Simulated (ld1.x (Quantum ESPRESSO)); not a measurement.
PBEsol TM dataset for Si, scalar-relativistic all-electron reference.

The input file (ld1.x (Quantum ESPRESSO) 7.5):

```
&input
   title='Si', zed=14., rel=1, dft='PBESOL', iswitch=3,
   config='[Ne] 3s2 3p2 3d-2',
   nld=3, rlderiv=2.00, eminld=-3.0, emaxld=5.0, deld=0.02
 /
 &inputp
   pseudotype=2, tm=.true., lloc=0,
   nlcc=.true., rcore=0.95,
   file_pseudopw='Si.UPF', file_wfcaegen='ae.wfc', file_wfcncgen='nc.wfc', file_beta='beta', file_chi='chi'
 /
3
3P  2  1   2.00   0.00  1.65  1.65  0.0
3D  3  2  -2.00   0.30  1.70  1.70  0.0
3S  1  0   2.00   0.00  1.85  1.85  0.0
 &test
   configts(1)='3s2 3p2'
 /
```

Command:

```bash
ld1.x < Si.in > Si.out
```

Output (shortened: banner, matrices, multipoles, cross overlaps and the repeated all-electron block are left out):

```
Program LD1 v.7.5
     --------------------------- All-electron run ----------------------------

     Si
     scalar relativistic calculation

     atomic number is 14.00
     dft =PBESOL   lsd =0 sic =0 latt =0  beta=0.20 tr2=1.0E-14
     Exchange-correlation= PBESOL
                           (   1   4  10   8   0   0   0)
     mesh =1141 r(mesh) = 100.57892 a.u. xmin = -7.00 dx = 0.01250
     1 Ry =  13.60569312 eV, c = 137.03599908

     n l     nl                  e(Ry)          e(Ha)          e(eV)
     1 0     1S 1( 2.00)      -130.9990       -65.4995     -1782.3324
     2 0     2S 1( 2.00)       -10.2257        -5.1129      -139.1279
     2 1     2P 1( 6.00)        -7.0136        -3.5068       -95.4248
     3 0     3S 1( 2.00)        -0.7915        -0.3957       -10.7685
     3 1     3P 1( 2.00)        -0.2982        -0.1491        -4.0571

     final scf error:  6.2E-15 reached in  20 iterations

     Etot =    -578.597829 Ry,    -289.298915 Ha,   -7872.224505 eV

     Ekin =     579.894884 Ry,     289.947442 Ha,    7889.871831 eV
     Encl =   -1382.421929 Ry,    -691.210964 Ha,  -18808.808532 eV
     Eh   =     264.113140 Ry,     132.056570 Ha,    3593.442338 eV
     Exc  =     -40.183924 Ry,     -20.091962 Ha,    -546.730142 eV

     normalization and overlap integrals

     s(1S/1S) =  1.000000  <r> =   0.1114  <r2> =    0.0167  r(max) =   0.0723
     s(2S/2S) =  1.000000  <r> =   0.5688  <r2> =    0.3868  r(max) =   0.4543
     s(2P/2P) =  1.000000  <r> =   0.5380  <r2> =    0.3655  r(max) =   0.3861
     s(3S/3S) =  1.000000  <r> =   2.1657  <r2> =    5.4671  r(max) =   1.7967
     s(3P/3P) =  1.000000  <r> =   2.7905  <r2> =    9.3722  r(max) =   2.1672

     ------------------------ End of All-electron run ------------------------

     --------------------- Generating NC pseudopotential ---------------------

      Generating local pot.: lloc=0, matching radius rcloc =   1.8500

      Computing core charge for nlcc:

       r > 0.96 : true rho core
       r < 0.96 : rho core = a sin(br)/r    a=   6.18  b=   2.76

      Integrated core pseudo-charge :   2.90

      Wfc   3P  rcut= 1.667  Using Troullier-Martins method

      Wfc   3D  rcut= 1.709  Using Troullier-Martins method

     ------------------- End of pseudopotential generation -------------------

     Computing logarithmic derivative in   1.99813
     Computing logarithmic derivative in   1.99813
     Computing the partial wave expansion
       no projector for channel:   0
     R is outside the sphere for l=    1 j= 0.00
     R is outside the sphere for l=    2 j= 0.00

     ---------------------- Testing the pseudopotential ----------------------

     Si
     scalar relativistic calculation

     atomic number is 14.00   valence charge is  4.00
     dft =PBESOL   lsd =0 sic =0 latt =0  beta=0.20 tr2=1.0E-14
     mesh =1141 r(mesh) = 100.57892 xmin = -7.00 dx = 0.01250

     n l     nl             e AE (Ry)        e PS (Ry)    De AE-PS (Ry)
     1 0     3S   1( 2.00)       -0.79147       -0.79147        0.00000
     2 1     3P   1( 2.00)       -0.29819       -0.29819       -0.00000

     eps = 5.8E-15  iter = 12

     Etot =    -578.597829 Ry,    -289.298915 Ha,   -7872.224505 eV
     Etotps =   -11.384908 Ry,      -5.692454 Ha,    -154.899569 eV

     Ekin =       2.553758 Ry,       1.276879 Ha,      34.745652 eV
     Encl =     -13.632475 Ry,      -6.816237 Ha,    -185.479267 eV
     Ehrt =       5.867677 Ry,       2.933839 Ha,      79.833817 eV
     Ecxc =      -6.034495 Ry,      -3.017247 Ha,     -82.103482 eV
     (Ecc =      -3.862580 Ry,      -1.931290 Ha,     -52.553083 eV)
     Epseu=      -0.139375 Ry,      -0.069687 Ha,      -1.896289 eV

     ---------------------- End of pseudopotential test ----------------------
```

Generation and configuration tests took about 1.1 s on one core of a shared server CPU.

Transferability test of the new file with ld1.x, input:

```
&input
   title='Si', zed=14., rel=1, dft='PBESOL', iswitch=2,
   config='[Ne] 3s2 3p2 3d-2'
 /
 &test
   file_pseudo='Si.UPF', nconf=8,
   configts(1)='3s2 3p2',
   configts(2)='3s2 3p1',
   configts(3)='3s2 3p0',
   configts(4)='3s1 3p0',
   configts(5)='3s2 3p1.5',
   configts(6)='3s1 3p2',
   configts(7)='3s0 3p4',
   configts(8)='3s2 3p2.3'
 /
```

```bash
ld1.x < Si.test.in > Si.test.out
```

Pseudopotential blocks of its output, shortened (energy terms left out):

```
     ---------------------- Testing the pseudopotential ----------------------

     n l     nl             e AE (Ry)        e PS (Ry)    De AE-PS (Ry)
     1 0     3S   1( 2.00)       -0.79147       -0.79147        0.00000
     2 1     3P   1( 2.00)       -0.29819       -0.29819       -0.00000

     eps = 5.6E-15  iter = 12

     Etot =    -578.597829 Ry,    -289.298915 Ha,   -7872.224505 eV
     Etotps =   -11.384908 Ry,      -5.692454 Ha,    -154.899569 eV

     ---------------------- End of pseudopotential test ----------------------

          ---------------------- Testing the pseudopotential ----------------------

     n l     nl             e AE (Ry)        e PS (Ry)    De AE-PS (Ry)
     1 0     3S   1( 2.00)       -1.39551       -1.39469       -0.00081
     2 1     3P   1( 1.00)       -0.85454       -0.85398       -0.00056

     eps = 1.6E-16  iter =  9

     Etot =    -578.030952 Ry,    -289.015476 Ha,   -7864.511746 eV
     Etotps =   -10.818231 Ry,      -5.409116 Ha,    -147.189537 eV
     dEtot_ae =       0.566877 Ry
     dEtot_ps =       0.566677 Ry,   Delta E=       0.000200 Ry

     ---------------------- End of pseudopotential test ----------------------

          ---------------------- Testing the pseudopotential ----------------------

     n l     nl             e AE (Ry)        e PS (Ry)    De AE-PS (Ry)
     1 0     3S   1( 2.00)       -2.09391       -2.09192       -0.00199
     2 1     3P   1( 0.00)       -1.50483       -1.50341       -0.00143

     eps = 7.7E-15  iter =  7

     Etot =    -576.857661 Ry,    -288.428831 Ha,   -7848.548313 eV
     Etotps =    -9.645904 Ry,      -4.822952 Ha,    -131.239216 eV
     dEtot_ae =       1.740168 Ry
     dEtot_ps =       1.739004 Ry,   Delta E=       0.001164 Ry

     ---------------------- End of pseudopotential test ----------------------

          ---------------------- Testing the pseudopotential ----------------------

     n l     nl             e AE (Ry)        e PS (Ry)    De AE-PS (Ry)
     1 0     3S   1( 1.00)       -2.89271       -2.89083       -0.00188
     2 1     3P   1( 0.00)       -2.25619       -2.25538       -0.00081

     eps = 5.0E-15  iter =  9

     Etot =    -574.366136 Ry,    -287.183068 Ha,   -7814.649383 eV
     Etotps =    -7.156498 Ry,      -3.578249 Ha,     -97.369110 eV
     dEtot_ae =       4.231693 Ry
     dEtot_ps =       4.228411 Ry,   Delta E=       0.003283 Ry

     ---------------------- End of pseudopotential test ----------------------

          ---------------------- Testing the pseudopotential ----------------------

     n l     nl             e AE (Ry)        e PS (Ry)    De AE-PS (Ry)
     1 0     3S   1( 2.00)       -1.07904       -1.07872       -0.00031
     2 1     3P   1( 1.50)       -0.56219       -0.56199       -0.00020

     eps = 9.6E-15  iter =  9

     Etot =    -578.384058 Ry,    -289.192029 Ha,   -7869.315998 eV
     Etotps =   -11.171170 Ry,      -5.585585 Ha,    -151.991513 eV
     dEtot_ae =       0.213771 Ry
     dEtot_ps =       0.213738 Ry,   Delta E=       0.000033 Ry

     ---------------------- End of pseudopotential test ----------------------

          ---------------------- Testing the pseudopotential ----------------------

     n l     nl             e AE (Ry)        e PS (Ry)    De AE-PS (Ry)
     1 0     3S   1( 1.00)       -1.44883       -1.44785       -0.00099
     2 1     3P   1( 2.00)       -0.90079       -0.89994       -0.00085

     eps = 3.2E-15  iter = 11

     Etot =    -577.486398 Ry,    -288.743199 Ha,   -7857.102712 eV
     Etotps =   -10.273862 Ry,      -5.136931 Ha,    -139.783016 eV
     dEtot_ae =       1.111431 Ry
     dEtot_ps =       1.111046 Ry,   Delta E=       0.000385 Ry

     ---------------------- End of pseudopotential test ----------------------

          ---------------------- Testing the pseudopotential ----------------------

     n l     nl             e AE (Ry)        e PS (Ry)    De AE-PS (Ry)
     1 0     3S   1( 0.00)       -0.89550       -0.89531       -0.00019
     2 1     3P   1( 4.00)       -0.38013       -0.37969       -0.00044

     eps = 5.0E-16  iter =  9

     Etot =    -577.588223 Ry,    -288.794112 Ha,   -7858.488120 eV
     Etotps =   -10.375030 Ry,      -5.187515 Ha,    -141.159470 eV
     dEtot_ae =       1.009606 Ry
     dEtot_ps =       1.009879 Ry,   Delta E=      -0.000273 Ry

     ---------------------- End of pseudopotential test ----------------------

          ---------------------- Testing the pseudopotential ----------------------

     n l     nl             e AE (Ry)        e PS (Ry)    De AE-PS (Ry)
     1 0     3S   1( 2.00)       -0.63651       -0.63662        0.00011
     2 1     3P   1( 2.30)       -0.15663       -0.15667        0.00004

     eps = 8.8E-16  iter =  9

     Etot =    -578.665689 Ry,    -289.332845 Ha,   -7873.147788 eV
     Etotps =   -11.452779 Ry,      -5.726390 Ha,    -155.823003 eV
     dEtot_ae =      -0.067860 Ry
     dEtot_ps =      -0.067871 Ry,   Delta E=       0.000011 Ry

     ---------------------- End of pseudopotential test ----------------------
```
